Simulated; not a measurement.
Er4+, configuration [Kr] 4d10 4f10 5s1.75 5p6 5f0.25 (fractional occupations, a model configuration).

Method: Dirac Kohn-Sham, LDA (Slater exchange, Perdew-Zunger correlation), spin-unpolarised, spherical densities, finite nucleus; open shells fill j = l - 1/2 first; Fermi nuclear charge, rms radius 5.2516 fm; computed with a radial shooting solver on a logarithmic mesh with Libxc functionals.

Energy parts (eV):
part                      energy
total                 -356089.92
kinetic                392871.27
electron-nucleus      -877634.60
Hartree                135988.47
exchange-correlation    -7315.06

Orbitals (lengths in bohr, moments of r in powers of bohr; <r^-3> diverges for s and p1/2; r(90%) holds 90 % of the orbital's charge):
| orbital | occ. | eigenvalue (eV) | <r^2> | r(90%) | <1/r> | <r^-3> |
|---|---|---|---|---|---|---|
| 1s1/2 | 2 | -57299.21 | 0.0005688 | 0.0370 | 77.48 | - |
| 2s1/2 | 2 | -9670.397 | 0.008788 | 0.134 | 18.63 | - |
| 2p1/2 | 2 | -9218.070 | 0.006334 | 0.118 | 18.62 | - |
| 2p3/2 | 4 | -8302.379 | 0.007553 | 0.128 | 16.15 | 12180 |
| 3s1/2 | 2 | -2212.286 | 0.05807 | 0.331 | 6.816 | - |
| 3p1/2 | 2 | -2013.045 | 0.05371 | 0.323 | 6.737 | - |
| 3p3/2 | 4 | -1820.841 | 0.06056 | 0.342 | 6.105 | 2653 |
| 3d3/2 | 4 | -1478.257 | 0.04769 | 0.314 | 5.992 | 452.0 |
| 3d5/2 | 6 | -1436.222 | 0.04959 | 0.320 | 5.838 | 395.1 |
| 4s1/2 | 2 | -482.4534 | 0.2909 | 0.729 | 2.863 | - |
| 4p1/2 | 2 | -402.7257 | 0.3032 | 0.751 | 2.756 | - |
| 4p3/2 | 4 | -358.9813 | 0.3408 | 0.796 | 2.537 | 604.2 |
| 4d3/2 | 4 | -227.2396 | 0.3818 | 0.862 | 2.321 | 88.60 |
| 4d5/2 | 6 | -219.2326 | 0.3963 | 0.878 | 2.267 | 76.13 |
| 4f5/2 | 6 | -59.4848 | 0.6553 | 1.21 | 1.777 | 12.26 |
| 4f7/2 | 4 | -58.2481 | 0.6735 | 1.22 | 1.755 | 11.78 |
| 5s1/2 | 1.75 | -101.5482 | 1.613 | 1.72 | 1.119 | - |
| 5p1/2 | 2 | -78.3134 | 1.953 | 1.91 | 1.007 | - |
| 5p3/2 | 4 | -71.7199 | 2.210 | 2.03 | 0.9343 | 90.50 |
| 5f5/2 | 0.25 | -17.4516 | 14.24 | 5.24 | 0.3513 | 0.4610 |
| 5f7/2 | 0 | -17.4063 | 14.36 | 5.26 | 0.3504 | 0.4576 |

The highest occupied level is 5f5/2 at -17.452 eV. The density falls to 0.001 e/bohr^3 at r = 3.21 bohr.

Run time: the run behind this took 0.17 s of wall time on one thread (processor not recorded).
